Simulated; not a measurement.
C2H6O2Si2, SMILES `O=CC1([SiH3])O[SiH2]1`, relaxed with RKS PBE0-D4/def2-TZVP from a PBE-D4/def2-SVP geometry. The force threshold is 0.005 eV/Å; the program also tests the step.

Total charge 0; spin multiplicity 1.

Start:

```xyz
12

O    -0.785   -1.978    1.267
C    -0.945   -0.771    1.175
C    -0.301    0.054    0.120
Si    0.287   -0.896   -1.432
O    -0.910    1.395   -0.081
Si    0.607    1.593    0.667
H    -1.608   -0.190    1.887
H    -0.860   -1.647   -2.044
H     1.402   -1.837   -1.086
H     0.796    0.134   -2.403
H     0.587    2.031    2.094
H     1.731    2.114   -0.164
```

Question: By how much does the energy fall, and how many steps does the optimiser take? (Estimate.)

Answer: the program gave: 8.77 kJ/mol, in 12 steps, 2 of them rejected.

Question: Which bonds change most? (Estimate.)

Answer: The calculation gave: O5–Si6 from 1.703 to 1.653 Å; C3–Si6 from 1.869 to 1.831 Å; C3–Si4 from 1.912 to 1.885 Å; C2–H7 from 1.133 to 1.112 Å.

Question: Give the relaxed structure. (Estimate.)

Answer: Computed: 
```xyz
12

O    -0.713   -1.945    1.352
C    -0.917   -0.770    1.183
C    -0.264    0.027    0.130
Si    0.284   -0.883   -1.428
O    -0.893    1.360   -0.074
Si    0.581    1.568    0.645
H    -1.630   -0.198    1.816
H    -0.878   -1.546   -2.071
H     1.327   -1.879   -1.090
H     0.849    0.139   -2.345
H     0.574    2.008    2.054
H     1.679    2.120   -0.172
```

Wall time of a run on this molecule (12 atoms): PBE0-D4/def2-TZVP relaxation, 76 s. It ran on 4 threads of Arm Neoverse V1. The host was shared, and the program was a development build.
